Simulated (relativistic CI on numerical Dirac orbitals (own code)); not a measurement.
# U4+: M4,5 absorption edge

Computed with this model: Dirac-Coulomb-Breit CI, KLI orbitals optimised for each configuration, QED by a radiative potential, valence Slater integrals scaled by 0.8, multiplet model of core-to-valence dipole absorption; configurations [Rn] 5f2 → [Ar] 3d9 4s2 4p6 4d10 4f14 5s2 5p6 5d10 5f3 6s2 6p6; 300 K; Lorentzian 1.8 eV and Gaussian 0.5 eV FWHM. Energies are those of the free ion, without screening or charge transfer. The branching ratio is the share of the lower-energy edge in the whole absorption, uncertain by about 0.02 where the edges overlap. S is read from ⟨S²⟩ = S(S + 1).

Computed curve for free ion, scaled to 100 at the maximum (points under 2 are left out and the grid is thinned):

| Energy (eV) | Intensity |
| --- | --- |
| 3548.75 | 2.1 |
| 3549.25 | 2.4 |
| 3549.50 | 2.6 |
| 3550.00 | 3.1 |
| 3550.50 | 3.8 |
| 3551.00 | 4.7 |
| 3551.25 | 5.3 |
| 3551.75 | 6.9 |
| 3552.25 | 9.4 |
| 3552.50 | 11.0 |
| 3553.00 | 15.0 |
| 3553.50 | 20.3 |
| 3554.00 | 27.3 |
| 3554.25 | 32.0 |
| 3554.75 | 44.8 |
| 3555.25 | 63.0 |
| 3555.50 | 74.2 |
| 3556.00 | 95.1 |
| 3556.50 | 98.1 |
| 3557.00 | 76.3 |
| 3557.25 | 62.4 |
| 3557.75 | 39.4 |
| 3558.25 | 24.9 |
| 3558.50 | 20.2 |
| 3559.00 | 13.9 |
| 3559.50 | 10.0 |
| 3560.00 | 7.5 |
| 3560.25 | 6.6 |
| 3560.75 | 5.2 |
| 3561.25 | 4.2 |
| 3561.50 | 3.8 |
| 3562.00 | 3.2 |
| 3562.50 | 2.7 |
| 3562.75 | 2.5 |
| 3563.25 | 2.2 |
| 3725.25 | 2.2 |
| 3725.75 | 2.8 |
| 3726.00 | 3.2 |
| 3726.50 | 4.2 |
| 3727.00 | 6.0 |
| 3727.25 | 7.3 |
| 3727.75 | 11.3 |
| 3728.25 | 17.9 |
| 3728.75 | 25.7 |
| 3729.00 | 29.0 |
| 3729.50 | 32.0 |
| 3730.00 | 31.9 |
| 3730.25 | 31.3 |
| 3730.75 | 28.6 |
| 3731.25 | 24.4 |
| 3731.75 | 19.5 |
| 3732.00 | 17.1 |
| 3732.50 | 12.8 |
| 3733.00 | 9.4 |
| 3733.25 | 8.0 |
| 3733.75 | 5.8 |
| 3734.25 | 4.2 |
| 3734.75 | 3.1 |
| 3735.00 | 2.7 |
| 3735.50 | 2.2 |

The ground state has S = 0.93, and the centroid lies at 3609.25 eV.
